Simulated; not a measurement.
Task: Species: the einsteinium ion Es+. Configuration: [Rn] 5f10 7s2 (not the ground configuration). All-electron calculation, scalar-relativistic Kohn-Sham, r2SCAN, spin-unpolarised, spherical densities, finite nucleus; meta-GGA in the generalised Kohn-Sham scheme; Fermi nuclear charge, rms radius 5.85 fm (estimated from 0.836 A^(1/3) + 0.57 fm). Program: a radial shooting solver on a logarithmic mesh with Libxc functionals. Some entries of the table are withheld. Estimate them.

| orbital | occ. | eigenvalue (eV) | <r^2> (bohr^2) |
|---|---|---|---|
| 1s | 2 | -139149.7 | 0.0002114 |
| 2s | 2 | -26828.58 | 0.003124 |
| 2p | 6 | -21665.53 | 0.002917 |
| 3s | 2 | -6955.983 | 0.02003 |
| 3p | 6 | -5542.652 | (1) |
| 3d | 10 | -4448.879 | 0.01862 |
| 4s | 2 | -1864.263 | 0.09096 |
| 4p | 6 | -1402.728 | 0.1083 |
| 4d | 10 | -983.9011 | 0.1173 |
| 4f | 14 | -558.3265 | 0.1117 |
| 5s | 2 | -437.5924 | (2) |
| 5p | 6 | -290.8592 | 0.4820 |
| 5d | 10 | -147.7675 | 0.6504 |
| 6s | 2 | -71.4730 | 1.800 |
| 6p | 6 | (3) | 2.844 |
| 5f | 10 | -17.1898 | 1.477 |
| 7s | 2 | -10.9742 | 12.74 |

Result: 
(1) 3p <r^2> (bohr^2): 0.02217
(2) 5s <r^2> (bohr^2): 0.3754
(3) 6p eigenvalue (eV): -36.5203

Cost: the run behind this needed 0.21 s of wall time on one thread (processor not recorded).
